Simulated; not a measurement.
Spin states of [CH2Cl]+, started from a rough xTB geometry. Each multiplicity (1, 3) was relaxed separately, from its own r2SCANh/def2-TZVP geometry; that of the singlet:

```xyz
4

C     -0.1308    -0.0002    -0.0008
Cl     1.4562     0.0021     0.0085
H     -0.6640     0.9497    -0.0139
H     -0.6614    -0.9516     0.0061
```

Charge 1. Energies are electronic, without zero-point terms. Only these multiplicities were tried. The multiplicity alone is fixed; the spatial state is the one that the search reached.

Results with frozen-core CCSD(T)/def2-TZVP (restricted for the singlet, unrestricted otherwise):

| state | ΔE (kcal/mol) | <S²> of the reference | point group | bonding | Hessian |
|---|---|---|---|---|---|
| singlet | 0.0 | 0.00 | C2v | same bonds, trigonal planar | minimum |
| triplet | 72.0 | 2.02 | Cs | same bonds, pyramidal, angles summing to 348° | minimum |

- singlet: distances C1–Cl2 1.596 Å, C1–H3 1.091 Å, C1–H4 1.091 Å; angles at C1 119, 119, 122°.
- triplet: distances C1–Cl2 1.683 Å, C1–H3 1.100 Å, C1–H4 1.100 Å; angles at C1 114, 114, 120°.

singlet: The T1 diagnostic is 0.024, a warning sign for a single-reference method.
